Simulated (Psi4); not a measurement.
CH₃O₂ (SMILES O=C[OH2+]), charge +1, singlet, at a GFN2-xTB geometry, with bond 3-2 at 1.3 times its length.

Here is a job for Psi4.
```
memory 2 GB

molecule mol {
1 1
  O    -0.996704   -0.486791   -0.020502
  C     0.162609    0.529378   -0.007031
  O     1.542898   -0.008332    0.148208
  H    -0.703626   -1.428893   -0.052034
  H    -0.301851    1.512574   -0.077054
  H    -1.791505   -0.291660   -0.563782
}

set basis sto-3g
set reference rks

energy('r2scan')
print_variables()
```

Task: What does this run give for the number of basis functions, total energy, nuclear repulsion energy?

Result: 
```yaml
number_of_basis_functions: 18
total_energy: -187.3673 Eh
nuclear_repulsion_energy: 68.3574 Eh
```
